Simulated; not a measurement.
Db2+, 103 electrons, occupied as [Rn] 5f14 6d2 7s1.

All-electron calculation, scalar-relativistic Kohn-Sham, r2SCAN, spin-polarised, spherical densities, finite nucleus; open shells are filled with parallel spins first (spin-orbit coupling, left out, can overturn this in heavy ions); meta-GGA in the generalised Kohn-Sham scheme; Fermi nuclear charge, rms radius 5.96 fm (estimated from 0.836 A^(1/3) + 0.57 fm). Program: a radial shooting solver on a logarithmic mesh with Libxc functionals.

Energy parts (hartree):
part                        energy
total                  -39452.3195
kinetic                 49660.9727
electron-nucleus      -102796.7097
Hartree                 14286.2138
exchange-correlation     -602.7963

Orbitals (lengths in bohr, moments of r in powers of bohr; r(max) is where P^2 peaks):
orbital  occ.  eigenvalue (hartree)      <r^2>      <r>   <1/r>    r(max)
1s up       1             -5946.508  0.0001756  0.01105   159.7  0.006211
1s down     1             -5946.508  0.0001756  0.01105   159.7  0.006211
2s up       1             -1175.654   0.002574  0.04633   37.75   0.03878
2s down     1             -1175.652   0.002574  0.04633   37.75   0.03878
2p up       3             -921.4272   0.002515  0.04520   28.73   0.03475
2p down     3             -921.4250   0.002515  0.04520   28.73   0.03475
3s up       1             -310.1507    0.01659   0.1202   13.68    0.1111
3s down     1             -310.1506    0.01659   0.1202   13.68    0.1111
3p up       3             -241.4063    0.01900   0.1278   11.21    0.1175
3p down     3             -241.4062    0.01900   0.1278   11.21    0.1175
3d up       5             -193.6264    0.01608   0.1173   10.19   0.09694
3d down     5             -193.6251    0.01608   0.1173   10.19   0.09694
4s up       1             -85.85954    0.07460   0.2571   5.989    0.2463
4s down     1             -85.85767    0.07460   0.2571   5.989    0.2463
4p up       3             -63.49360    0.09102   0.2832   5.047    0.2700
4p down     3             -63.49204    0.09102   0.2832   5.047    0.2700
4d up       5             -45.19541    0.09830   0.2925   4.535    0.2725
4d down     5             -45.19339    0.09830   0.2925   4.535    0.2725
4f up       7             -27.33023    0.09110   0.2806   4.185    0.2319
4f down     7             -27.32837    0.09109   0.2806   4.185    0.2319
5s up       1             -21.10580     0.2990   0.5173   2.786    0.4975
5s down     1             -21.10106     0.2991   0.5173   2.786    0.4975
5p up       3             -13.87438     0.3910   0.5904   2.337    0.5610
5p down     3             -13.87080     0.3911   0.5905   2.337    0.5610
5d up       5              -7.43433     0.5171   0.6751   1.979    0.6209
5d down     5              -7.43110     0.5169   0.6751   1.979    0.6209
6s up       1              -3.78992      1.392    1.116   1.203     1.025
6s down     1              -3.77288      1.376    1.110   1.209     1.024
6p up       3              -2.05289      2.248    1.414  0.9175     1.252
6p down     3              -2.00542      2.168    1.390  0.9330     1.244
5f up       7              -1.52950     0.9656   0.8989   1.465    0.7206
5f down     7              -1.51765     0.9447   0.8912   1.474    0.7200
7s up       1              -0.80086      8.250    2.723  0.4640     2.466
6d up       2              -0.71988      5.315    2.151  0.5878     1.758
7s down     0              -0.66070      8.782    2.799  0.4528     2.480
6d down     0              -0.61419      5.189    2.116  0.6044     1.699

The highest occupied level is 6d up at -19.589 eV. The density falls to 0.001 e/bohr^3 at r = 4.08 bohr.

The calculation behind this took 0.38 s of wall time on one thread of AMD EPYC 7R43. The host was shared with other jobs, which can slow a run.
